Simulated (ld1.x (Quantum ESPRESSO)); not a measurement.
tellurium (Te) PAW: all-electron and pseudo phase curves

| Item | Value |
| --- | --- |
| Element | tellurium |
| Generator | ld1.x (Quantum ESPRESSO) 7.5 |
| Type | PAW |
| Functional | LDA (PZ) |
| Relativity | scalar-relativistic |
| Frozen core | [Kr] 4d10 |
| Valence charge | 6 |
| Reference configuration | 5s2 5p3 (charge +1) |
| Partial waves | 5s (bound): rcut 1.60, rcutus 1.95 bohr; 5s channel at -1.3 Ry: rcut 1.60, rcutus 1.95 bohr; 5p (bound): rcut 1.70, rcutus 3.02 bohr; 5p channel at 0.5 Ry: rcut 1.70, rcutus 3.02 bohr; 5d channel at 0.1 Ry: rcut 1.80, rcutus 2.10 bohr |
| Local potential | all-electron potential smoothed inside 1.60 bohr (lloc = -1) |
| Core correction | a·sin(br)/r model core, default radius (ld1.x builds one for every PAW set, though the input has nlcc=.false.) |
| Augmentation charge | PSQ, inside the norm-conserving radii |

The phase is arctan(r·u′/u) with u = r·R(r), unwrapped; energies in Ry, scanned from -4 to 5 Ry. A pole is an energy at which the radial function vanishes at the test radius. The pseudo phase is shifted by a multiple of π to meet the all-electron one at the reference energy, and phase errors are pseudo minus all-electron; the curves can meet again beyond the range given. Levels narrower than the energy grid can be missing from the lists of poles. n/a: not evaluated, since a narrow level or a reset projector energy made the automatic matching unsafe.

```
channel  radius (bohr)  reference energy (Ry)  poles, all-electron      poles, pseudo  unbroken range about the reference energy with phases within 0.05 rad  phase error 1 Ry above the reference energy (rad)
      s           3.29                  -1.74          -1.51, 3.14        -1.51, 3.13                                                        the whole range                                             -0.000
      p           3.29                  -1.02          -0.53, 4.20  -0.53, 2.82, 4.71                                                              below 2.6                                             +0.000
      d           3.29                   0.10                 1.08         1.02, 3.31                                                                    n/a                                                n/a
```

Note: ghost state, extra bound levels that the all-electron valence spectrum of the same l lacks: s at -23.4 eV. A true bound ghost makes a file unfit for plane-wave use.

Phases in the d channel:

```json
{"E (Ry)": "-4.00", "all-electron": "1.404", "pseudo": "-1.735"}
{"E (Ry)": "-3.52", "all-electron": "-1.743", "pseudo": "-1.748"}
{"E (Ry)": "-3.04", "all-electron": "-1.762", "pseudo": "-1.764"}
{"E (Ry)": "-2.56", "all-electron": "-1.784", "pseudo": "-1.786"}
{"E (Ry)": "-2.08", "all-electron": "-1.815", "pseudo": "-1.818"}
{"E (Ry)": "-1.60", "all-electron": "-1.865", "pseudo": "-1.868"}
{"E (Ry)": "-1.12", "all-electron": "-1.957", "pseudo": "-1.962"}
{"E (Ry)": "-0.64", "all-electron": "-2.206", "pseudo": "-2.214"}
{"E (Ry)": "-0.16", "all-electron": "-3.394", "pseudo": "-3.401"}
{"E (Ry)": "0.32", "all-electron": "-4.419", "pseudo": "-4.420"}
{"E (Ry)": "0.80", "all-electron": "-4.645", "pseudo": "-4.654"}
{"E (Ry)": "1.28", "all-electron": "-4.750", "pseudo": "-4.774"}
{"E (Ry)": "1.76", "all-electron": "-4.831", "pseudo": "-4.918"}
{"E (Ry)": "2.24", "all-electron": "-4.929", "pseudo": "-5.780"}
{"E (Ry)": "2.72", "all-electron": "-5.128", "pseudo": "-7.659"}
{"E (Ry)": "3.20", "all-electron": "-5.947", "pseudo": "-7.833"}
{"E (Ry)": "3.68", "all-electron": "-7.313", "pseudo": "-7.918"}
{"E (Ry)": "4.16", "all-electron": "-7.617", "pseudo": "-8.004"}
{"E (Ry)": "4.64", "all-electron": "-7.724", "pseudo": "-8.156"}
```

The calculation behind this took 1.5 s (wall time) on one thread (processor not recorded).
